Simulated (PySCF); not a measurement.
C6H13OP.
Numbering: `[CH2:1]=[CH:2][CH2:3][P@@:4]([CH3:5])(=[O:6])[CH2:7][CH3:8]` (hydrogens: H9, H10 on C1; H11 on C2; H12, H13 on C3; H14, H15, H16 on C5; H17, H18 on C7; H19, H20, H21 on C8)

The same species was optimised twice, with GFN2-xTB and with PBE0-D3(BJ)/def2-SVP (PySCF), and the same property calculations (PySCF, gas phase) were run on both structures.

| coordinate | GFN2-xTB | PBE0-D3(BJ)/def2-SVP | change |
| --- | --- | --- | --- |
| P4=O6 (Å) | 1.468 | 1.500 | +0.032 |
| P4–C7 (Å) | 1.846 | 1.827 | -0.019 |
| P4–C5 (Å) | 1.833 | 1.814 | -0.019 |
| C1=C2 (Å) | 1.321 | 1.334 | +0.013 |
| C3–P4 (Å) | 1.851 | 1.839 | -0.012 |
| C2–C3 (Å) | 1.488 | 1.492 | +0.004 |
| C7–C8 (Å) | 1.520 | 1.522 | +0.002 |
| C2–C3–P4 (°) | 107.0 | 110.5 | +3.5 |
| P4–C7–C8 (°) | 109.9 | 111.9 | +2.0 |
| C5–P4–O6 (°) | 113.5 | 114.5 | +1.0 |
| C3–P4–O6 (°) | 113.3 | 112.5 | -0.8 |
| C3–P4–C7 (°) | 105.9 | 105.4 | -0.5 |
| C1–C2–C3 (°) | 124.5 | 124.9 | +0.4 |
| C5–P4–C7 (°) | 104.8 | 105.3 | +0.5 |
| C3–P4–C5 (°) | 104.9 | 104.8 | -0.1 |
| C1–C2–C3–P4 (°) | 114 | 118 | +4 |
| C2–C3–P4–C5 (°) | -65 | -69 | -4 |
| C3–P4–C7–C8 (°) | -72 | -74 | -2 |

Rotational constants: A = 2712, B = 1087, C = 996.2 MHz (GFN2-xTB) against A = 2660, B = 1065, C = 975.2 MHz (PBE0-D3(BJ)/def2-SVP). Point groups within 0.08 Å: C1 and C1.

On the GFN2-xTB structure: HOMO (eV) -7.20 [PBE0/pcSseg-1]; LUMO (eV) 0.07 [PBE0/pcSseg-1]; dipole (D) 3.79 [PBE0/pcSseg-1]; GIAO shielding of C1 (ppm) 62.6 [PBE0/pcSseg-1]; GIAO shielding of C2 (ppm) 45.7 [PBE0/pcSseg-1]; GIAO shielding of C3 (ppm) 145.9 [PBE0/pcSseg-1]; GIAO shielding of P4 (ppm) 306.2 [PBE0/pcSseg-1]; GIAO shielding of C5 (ppm) 169.9 [PBE0/pcSseg-1]; GIAO shielding of O6 (ppm) 243.1 [PBE0/pcSseg-1]; GIAO shielding of C7 (ppm) 157.2 [PBE0/pcSseg-1]; GIAO shielding of C8 (ppm) 180.1 [PBE0/pcSseg-1].

**Question.** What do these properties become on the PBE0-D3(BJ)/def2-SVP structure?

**Answer.** 
```
                                    property          level  on GFN2-xTB  on PBE0-D3(BJ)/def2-SVP  change
                                   HOMO (eV)  PBE0/pcSseg-1        -7.20                    -7.14   +0.06
                                   LUMO (eV)  PBE0/pcSseg-1         0.07                     0.03   -0.04
                                  dipole (D)  PBE0/pcSseg-1         3.79                     4.01   +0.22
energy, GFN2-xTB geometry as zero (kcal/mol)  PBE0/pcSseg-1          0.0                     -2.0    -2.0
                  GIAO shielding of C1 (ppm)  PBE0/pcSseg-1         62.6                     59.0    -3.6
                  GIAO shielding of C2 (ppm)  PBE0/pcSseg-1         45.7                     43.3    -2.4
                  GIAO shielding of C3 (ppm)  PBE0/pcSseg-1        145.9                    145.6    -0.3
                  GIAO shielding of P4 (ppm)  PBE0/pcSseg-1        306.2                    300.3    -5.9
                  GIAO shielding of C5 (ppm)  PBE0/pcSseg-1        169.9                    169.2    -0.7
                  GIAO shielding of O6 (ppm)  PBE0/pcSseg-1        243.1                    238.9    -4.2
                  GIAO shielding of C7 (ppm)  PBE0/pcSseg-1        157.2                    157.3    +0.1
                  GIAO shielding of C8 (ppm)  PBE0/pcSseg-1        180.1                    178.1    -2.0
```

The heavy atoms differ by 0.062 Å rms after alignment. Among bonds between heavy atoms P4=O6 changes most (+0.032 Å). Changes are differences of the printed values. Neither structure is proved a minimum here.

The values belong to the conformer `[CH2:1]=[CH:2][CH2:3][P@@:4]([CH3:5])(=[O:6])[CH2:7][CH3:8]`: C1–C2–C3–P4 118°, C2–C3–P4–C5 -69°, C3–P4–C7–C8 -74°.

Wall time of the runs with 21 atoms in the input: PBE0/pcSseg-1 NMR shielding (2 runs), 44 to 51 s each; PBE0-D3(BJ)/def2-SVP geometry optimisation, 97 s. They ran on one thread of Arm Neoverse V1 or Arm Neoverse V2. This isn't a like-for-like benchmark. The hosts were shared with other jobs.
